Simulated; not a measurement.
Results of a calculation; reference values are marked as such.
Excited configurations of the mendelevium ion Md3+: one electron is placed in a higher orbital outside [Rn] 5f11. The ground configuration is [Rn] 5f12. Level of theory: Dirac Kohn-Sham, PBE, spin-unpolarised, spherical densities, point nucleus; open shells fill j = l - 1/2 first (a radial shooting solver on a logarithmic mesh with Libxc functionals). Excitation = E - E(ground); binding = E(ion) - E, where the ion is the core of charge +4; n* = 4/sqrt(2 binding) in atomic units, and the quantum defect is n - n*.

outer orbital,excitation (eV),binding (eV),n*,quantum defect,eigenvalue (eV),<r> (bohr)
6d3/2,11.580,31.023,2.649,3.351,-25.901,2.164
6f5/2,28.655,13.949,3.950,2.050,-11.650,4.368
7s1/2,11.803,30.801,2.659,4.341,-26.933,2.811
7p1/2,17.671,24.933,2.955,4.045,-21.621,3.220
7d3/2,27.256,15.348,3.766,3.234,-13.412,4.800
7f5/2,33.414,9.190,4.867,2.133,-7.988,7.584

The Delta-SCF ionisation energy is 42.604 eV (NIST Atomic Spectra Database: 40.0 eV, semi-empirical). Self-interaction in the functional shifts the binding energies and quantum defects, so they are the method's values and not measured ones. Spin polarisation and multiplet splitting are left out, so open shells lie too high by an amount that depends on their filling.

Beside tabulated values, note that spin-unpolarised runs miss the spin-polarisation part of the exchange energy of open shells.

Timing: 8 timed runs behind this took 0.17 to 0.19 s of wall time each (median 0.18 s), on one thread (processor not recorded).
